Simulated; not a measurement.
Trend from Tl2+ to U2+: ionisation energy by Delta-SCF between NIST ground configurations, and size. Method: Dirac Kohn-Sham, PBEsol, spin-unpolarised, spherical densities, finite nucleus; open shells fill j = l - 1/2 first; Fermi nuclear charge, rms radius of each element as measured or else 0.836 A^(1/3) + 0.57 fm; computed with a radial shooting solver on a logarithmic mesh with Libxc functionals.

| species | configuration | configuration of the ion | IE (eV) | NIST (eV) | kind | outermost | <r> outermost (bohr) | r at 0.001 e/bohr^3 (bohr) |
|---|---|---|---|---|---|---|---|---|
| Tl2+ | [Xe] 4f14 5d10 6s1 | [Xe] 4f14 5d10 | 30.150 | 29.852 | exp. | 6s1/2 | 2.26 | 3.60 |
| Pb2+ | [Hg] | [Xe] 4f14 5d10 6s1 | 32.461 | 31.937 | exp. | 6s1/2 | 2.17 | 3.67 |
| Bi2+ | [Hg] 6p1 | [Hg] | 25.409 | 25.571 | exp. | 6p1/2 | 2.43 | 3.84 |
| Po2+ | [Hg] 6p2 | [Hg] 6p1 | 27.651 | 27 | semi-emp. | 6p1/2 | 2.31 | 3.89 |
| At2+ | [Hg] 6p3 | [Hg] 6p2 | 26.119 | 26.58 | semi-emp. | 6p3/2 | 2.43 | 3.96 |
| Rn2+ | [Hg] 6p4 | [Hg] 6p3 | 28.166 | 29 | semi-emp. | 6p3/2 | 2.32 | 3.98 |
| Fr2+ | [Hg] 6p5 | [Hg] 6p4 | 30.167 | 34 | semi-emp. | 6p3/2 | 2.22 | 3.96 |
| Ra2+ | [Rn] | [Hg] 6p5 | 32.139 | 31 | theory | 6p3/2 | 2.13 | 3.92 |
| Ac2+ | [Rn] 7s1 | [Rn] | 17.414 | 17.44 | semi-emp. | 7s1/2 | 3.69 | 4.53 |
| Th2+ | [Rn] 5f1 6d1 | [Rn] 5f1 | 17.815 | 18.32 | semi-emp. | 6d3/2 | 2.81 | 4.12 |
| Pa2+ | [Rn] 5f2 6d1 | [Rn] 5f2 | 18.175 | 18.6 | semi-emp. | 6d3/2 | 2.74 | 4.08 |
| U2+ | [Rn] 5f4 | [Rn] 5f3 | 19.503 | 19.8 | exp. | 6p3/2 | 1.91 | 3.84 |

Reference values: NIST Atomic Spectra Database (exp. = measured, semi-emp. = semi-empirical, theory = theoretical value adopted there). Spin polarisation and multiplet splitting are left out, so open shells lie too high by an amount that depends on their filling.

Beside tabulated values, note that spin-unpolarised runs miss the spin-polarisation part of the exchange energy of open shells.

Run times: 24 timed runs behind this needed 0.14 to 0.2 s of wall time each (median 0.16 s), on one thread (processor not recorded).
